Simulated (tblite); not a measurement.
Species: C4H11NOSi.
Cartesian coordinates in Å at the GFN2-xTB level; atoms count from 1:
```
atom  x, y, z in Å
C1     3.0298    0.5103    0.5362
O2     2.3554   -0.6928    0.7372
Si3    0.9719   -1.2050    0.0609
N4    -0.2905   -0.0987    0.4525
C5    -1.6432   -0.2432    0.0241
C6    -2.4102    0.9874   -0.3593
C7    -1.9684    0.0180   -1.4142
H8     3.4467    0.5534   -0.4734
H9     3.8448    0.5668    1.2598
H10    2.3660    1.3669    0.6755
H11    1.0135   -1.2407   -1.4022
H12    0.9259   -2.5272    0.6793
H13   -0.2306    0.3578    1.3535
H14   -2.2026   -1.0393    0.5143
H15   -1.8922    1.9324   -0.3001
H16   -3.4588    1.0439   -0.1101
H17   -2.7100   -0.6004   -1.8957
H18   -1.1564    0.3169   -2.0565
```

Level: GFN2-xTB in tblite, geometry and Hessian alike; calculated harmonic values, unscaled, isolated species. Errors from tens to a few hundred cm⁻¹ against measured bands are possible. Modes of hydrogen on silicon can be 10 to 20 % off. One conformer, not necessarily the lowest.

Harmonic wavenumbers (cm⁻¹): 40.7, 57.1, 78.2, 102.3, 146.3, 196.2, 285.1, 356.8, 397.4, 487.9, 565.7, 619.2, 727.8, 772.3, 796.5, 798.9, 812.0, 863.9, 942.4, 979.5, 1032.7, 1065.5, 1075.5, 1095.2, 1133.0, 1140.9, 1154.4, 1159.8, 1190.7, 1265.3, 1323.0, 1366.3, 1416.5, 1425.6, 1479.3, 1485.4, 1491.5, 2228.9, 2277.7, 2937.9, 2941.0, 2955.0, 2980.3, 3087.9, 3091.8, 3101.6, 3122.2, 3398.8.

A = 5332, B = 1016, C = 949.0 MHz; mass 117.061 u (most abundant isotopes); point group C1, symmetry number 1.

Problem. What is the zero-point energy?

Solution. ½Σν̃ = 31725 cm⁻¹ = 379.51 kJ/mol.

Problem. Entropy at 350 K, 1 bar (ideal gas, RRHO, classical rotation)?

Solution. Translation 171.59, rotation 121.35, vibration 143.43: S = 436.4 J/(mol K).

Problem. And Cp and H(350 K) − H(0)?

Solution. Cp = 170.47 J/(mol K), of which vibrations give 137.21 (their classical limit is 48 R = 399.1); H(350 K) − H(0) = 36.36 kJ/mol without the zero-point energy, 24.72 from vibrations.

Problem. What must be added to the electronic energy to get the Gibbs energy at 350 K and 1 bar?

Solution. ZPE + [H(350 K) − H(0)] − T·S = 379.51 + 36.36 − 152.73 = 263.14 kJ/mol.

Problem. Blend soft modes into free rotors: weight 1/[1 + (100 cm⁻¹/ν̃)⁴] for the oscillator and the rest for a rotor with moment μB/(μ + B), μ = h/(8π²ν), B = 10⁻⁴⁴ kg m². What vibrational entropy results?

Solution. 127.08 J/(mol K) in place of 143.43, which changes −T·S at 350 K by +5.72 kJ/mol.

Problem. How do the functions run with temperature in this model?

Solution. 
```csv
T (K),S (J/(mol K)),Cp (J/(mol K)),H − H(0) (kJ/mol),G − H(0) (kJ/mol),ln q(vib)
150,329.8,94.7,10.14,-39.33,3.69
250,386.1,130.4,21.32,-75.21,6.30
298.15,410.7,149.7,28.06,-94.40,7.49
400,460.4,189.6,45.37,-138.79,9.96
600,549.7,251.2,89.84,-239.98,14.72
900,663.7,310.0,174.76,-422.55,21.46
```

q(vib) and H(0) count from the zero-point level.

Problem. Which modes carry the vibrational entropy at 350 K?

Solution. 40.7 cm⁻¹: 23.19; 57.1 cm⁻¹: 20.38; 78.2 cm⁻¹: 17.79; 102.3 cm⁻¹: 15.58; 146.3 cm⁻¹: 12.67; 196.2 cm⁻¹: 10.32 J/(mol K); the other 42 give 43.51 together.

Hindered rotation and anharmonicity are outside this model. Other conformers, if any are populated, would add a mixing term that is left out. The structure is chiral; the term R ln 2 for an equal mix with its mirror image is left out.

Cost: the GFN2-xTB harmonic vibrations run behind this (18 atoms in its input) took 0.96 s of wall time on one thread of Arm Neoverse N1. The host was shared, so the time is rough.
